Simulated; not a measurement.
Consider the ligand exchange at the Si–O bond: `BO[SiH](C)F` + HCl → `C[SiH](F)Cl` + `BO`.

Calculated with an electronic-structure code (gas phase, PBE0-D4/def2-TZVP geometries, no zero-point term in ΔE). CCSD(T)/CBS adds triple-zeta CCSD(T) − MP2 to the extrapolated MP2 energy (def2 sets, frozen cores). This one scheme is used for every species. DFT in def2-TZVPP. B3LYP here is the variant with VWN-RPA as its local correlation; programs differ in this. Each species was taken in one conformer, which may not be the lowest.

| species | B3LYP energy (Eh) |
| --- | --- |
| `BO[SiH](C)F` | -531.43155 |
| HCl | -460.83627 |
| `C[SiH](F)Cl` | -890.30764 |
| `BO` | -101.96141 |

Q: Work out ΔE.

A: ΔE = (-890.30764) + (-101.96141) − (-531.43155) − (-460.83627) = -0.00123 Eh = -3.2 kJ/mol. CCSD(T)/CBS gives -1.4 kJ/mol.

Largest T1 diagnostic among the species: 0.014.

In def2-TZVPP, CCSD(T) changes the Hartree–Fock value by −5.7 kJ/mol (the triples alone add −1.8 kJ/mol) and MP2 changes it by −9.7 kJ/mol. From PBE to PBE0 (25 % exact exchange), in def2-TZVPP and without D4, ΔE moves by +3.6 kJ/mol.

Wall times of runs on species here (2 to 11 atoms): PBE0-D4/def2-TZVPP single point (4 runs), 0.2 to 2.4 s each; CCSD(T)/def2-TZVPP single point (4 runs), 0.25 s to 2.3 min each. They ran on 2 to 4 threads of Arm Neoverse V2 (where recorded). Some hosts were shared, and the program was a development build.
